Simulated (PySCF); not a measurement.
Bonds: Ti1-N2, Ti1-N12, Ti1-F22, Ti1-F23, Ti1-F24, Ti1-F25, N2-C3, N2-C4, N12-C13, N12-C14. N2 carries H5; C3 carries H6, H7, H8; C4 carries H9, H10, H11; N12 carries H15; C13 carries H16, H17, H18; C14 carries H19, H20, H21.

Geometry: PBE0-D3(BJ)/def2-SVP; GIAO absolute shieldings from PySCF 2.14.0 with density-fitted response routines, gas phase, non-relativistic, averaged over equivalent atoms.

At PBE/pcSseg-1 (pcSseg-2 on Ti) (313 basis functions):
```
                                      atoms  σ (ppm)
                                        Ti1   -148.8
                                     N2/N12    190.8
                              C3/C4/C13/C14    139.5
H6/H7/H8/H9/H10/H11/H16/H17/H18/H19/H20/H21    28.57
                                     H5/H15    28.65
                            F22/F23/F24/F25    -85.3
```

Task: Estimate the result of repeating the calculation with B3LYP/pcSseg-1 (pcSseg-2 on Ti).

Result: 
```tsv
atoms	σ at B3LYP/pcSseg-1 (pcSseg-2 on Ti)	change
Ti1	-18.2	+130.6
N2/N12	191.3	+0.5
C3/C4/C13/C14	139.3	-0.2
H6/H7/H8/H9/H10/H11/H16/H17/H18/H19/H20/H21	28.76	+0.19
H5/H15	28.87	+0.22
F22/F23/F24/F25	-59.2	+26.1
```

The largest change is at Ti1 (Ti bonded to 4 F, 2 N). Cost: 313 basis functions.

Wall-clock times with 25 atoms in the input: B3LYP/pcSseg-1 Ti:pcSseg-2 NMR shielding, 39 s; PBE/pcSseg-1 Ti:pcSseg-2 NMR shielding, 51 s. They ran on 2 threads of AMD EPYC 9R45. This isn't a like-for-like benchmark. The hosts were shared with other jobs, which can slow a run.
